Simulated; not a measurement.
Gas-phase electronic energies from the program, PBE0-D4/def2-TZVP geometries. CCSD(T)/CBS adds triple-zeta CCSD(T) − MP2 to the extrapolated MP2 energy (def2 sets, frozen cores). For Br, Se outer-core shells are correlated without core-valence functions, which leaves a few kJ/mol of doubt a bond. Scalar relativity is left out up to krypton. Each species was taken in one conformer, which may not be the lowest.

Consider the substitution at a C–Al bond: `C[CH2][AlH][Br]` + `FB[SeH]` → `CC[Se]BF` + `[AlH2][Br]`.

`C[CH2][AlH][Br]`:

Z-matrix (Å, degrees):
```
C
C 1 1.527
H 1 1.092 2 111.6
H 1 1.094 2 111.8 3 120.4
H 1 1.093 2 111.6 3 -119.2
Al 2 1.948 1 117.3 3 59.3
H 2 1.099 1 110.6 3 -178.1
H 2 1.099 1 110.6 3 -63.1
Br 6 2.267 2 119.0 1 -1.0
H 6 1.581 2 124.6 1 179.0
```

`FB[SeH]`:

Z-matrix (Å, degrees):
```
B
F 1 1.320
Se 1 1.934 2 118.0
H 1 1.194 2 119.8 3 180.0
H 3 1.467 1 93.3 2 -180.0
```

`CC[Se]BF`:

Z-matrix (Å, degrees):
```
C
C 1 1.512
H 1 1.091 2 111.1
H 1 1.094 2 110.1 3 -119.6
H 1 1.092 2 111.4 3 120.6
Se 2 1.965 1 113.0 3 -63.2
H 2 1.090 1 111.8 3 179.1
H 2 1.089 1 112.0 3 57.6
B 6 1.919 2 99.9 1 81.3
F 9 1.327 6 121.3 2 1.1
H 9 1.195 6 119.3 2 -179.4
```

`[AlH2][Br]`:

```xyz
4

Al    0.025    0.084    0.179
Br   -0.262   -0.869   -1.846
H     0.932   -0.675    1.220
H    -0.696    1.460    0.446
```

```tsv
level	ΔE (kJ/mol)
MP2/def2-QZVPP	27.0
MP2/CBS(def2)	27.3
```

Problem. What does CCSD(T)/CBS give? (Best estimate.)

Solution. The calculation gave: +28.8 kJ/mol. The listed levels differ from it by -1.8, -1.5 kJ/mol.

Largest T1 diagnostic among the species: 0.012.

CCSD(T)/CBS has its own doubt, a few kJ/mol and more with outer-core shells, so smaller differences from it don't rank the levels.

Wall times of runs on species here (4 to 11 atoms): CCSD(T)/def2-QZVPP single point, 6.5 s on one NVIDIA H100 GPU, with 2 threads; MP2/def2-QZVPP single point (3 runs), 8 to 30 s each on 2 to 4 threads; PBE0-D4/def2-TZVP relaxation (4 runs), 7 to 40 s each on 2 to 4 threads; PBE0-D4/def2-TZVP vibrational analysis (3 runs), 37 to 74 s each on 2 to 4 threads. They ran on AMD EPYC 7R13 or Arm Neoverse V2 (where recorded). Some hosts and some GPUs were shared, and the program was a development build.
